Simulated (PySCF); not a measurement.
Isomers of C5H11Al, from PySCF 2.14.0, PBE0-D3(BJ)/def2-SVP geometry optimisation, gas phase. One conformer each, no zero-point energy, no frequencies.

Question: Which isomer lies lowest at this level?
A. `[CH3:1][C@H:2]1[CH2:3][CH2:4][AlH:5][CH2:6]1` with C1–C2–C3–C4 179°, C2–C3–C4–Al5 -36°, C3–C4–Al5–C6 12°, C4–Al5–C6–C2 14°: A = 4931, B = 2211, C = 1634 MHz, dipole 0.13 D
B. `[CH3:1][C@@H:2]1[CH2:3][CH2:4][CH2:5][AlH:6]1` with C1–C2–C3–C4 -170°, C2–C3–C4–C5 53°, C3–C4–C5–Al6 -35°, C4–C5–Al6–C2 11°: A = 4144, B = 2473, C = 1678 MHz, dipole 0.17 D
C. `[CH3:1][CH2:2][AlH:3][CH:4]1[CH2:5][CH2:6]1` with C1–C2–Al3–C4 -164°, C2–Al3–C4–C5 -142°: A = 10085, B = 1070, C = 1059 MHz, dipole 0.88 D
D. `[CH2:1]=[CH:2][CH2:3][AlH:4][CH2:5][CH3:6]` with C1–C2–C3–Al4 -58°, C2–C3–Al4–C5 -82°, C3–Al4–C5–C6 145°: A = 4958, B = 1712, C = 1524 MHz, dipole 1.38 D
E. `[CH3:1][C:2]1([AlH2:3])[CH2:4][CH2:5][CH2:6]1` with C1–C2–Al3–H -89° and 89°, C1–C2–C4–C5 -139°, C2–C4–C5–C6 20°, C4–C5–C6–C2 -20°, C1–C2–C6–C5 139°: A = 3662, B = 2433, C = 1973 MHz, dipole 0.76 D
F. `[CH3:1][Al:2]1[CH2:3][CH2:4][CH2:5][CH2:6]1` with C1–Al2–C3–C4 -166°, Al2–C3–C4–C5 -37°, C3–C4–C5–C6 52°, C4–C5–C6–Al2 -36°: A = 5160, B = 1962, C = 1513 MHz, dipole 0.71 D

Answer: F. That is `[CH3][Al]1[CH2]CC[CH2]1`, 7.4 kcal/mol below the next.

| SMILES | mapped SMILES | E (Eh) | relative (kcal/mol) | relative (kJ/mol) | dipole (D) |
| --- | --- | --- | --- | --- | --- |
| [CH3][Al]1[CH2]CC[CH2]1 | [CH3:1][Al:2]1[CH2:3][CH2:4][CH2:5][CH2:6]1 | -439.02470 | 0.0 | 0.0 | 0.71 |
| C[C@H]1C[CH2][AlH][CH2]1 | [CH3:1][C@H:2]1[CH2:3][CH2:4][AlH:5][CH2:6]1 | -439.01297 | 7.4 | 30.8 | 0.13 |
| C[C@@H]1CC[CH2][AlH]1 | [CH3:1][C@@H:2]1[CH2:3][CH2:4][CH2:5][AlH:6]1 | -439.00753 | 10.8 | 45.1 | 0.17 |
| C=C[CH2][AlH][CH2]C | [CH2:1]=[CH:2][CH2:3][AlH:4][CH2:5][CH3:6] | -438.98989 | 21.8 | 91.4 | 1.38 |
| C[CH2][AlH][CH]1CC1 | [CH3:1][CH2:2][AlH:3][CH:4]1[CH2:5][CH2:6]1 | -438.97917 | 28.6 | 119.5 | 0.88 |
| C[C]1([AlH2])CCC1 | [CH3:1][C:2]1([AlH2:3])[CH2:4][CH2:5][CH2:6]1 | -438.96844 | 35.3 | 147.7 | 0.76 |

As drawn, the highest has a four-membered ring, which the lowest lacks.

Time and hardware: 6 timed runs behind this (PBE0-D3(BJ)/def2-SVP geometry optimisation; inputs of 17 atoms) needed 72 s to 14 min of wall time each (median 2.6 min), on one thread of Intel Xeon at 2.5 GHz (where recorded). Some hosts were shared with other jobs.
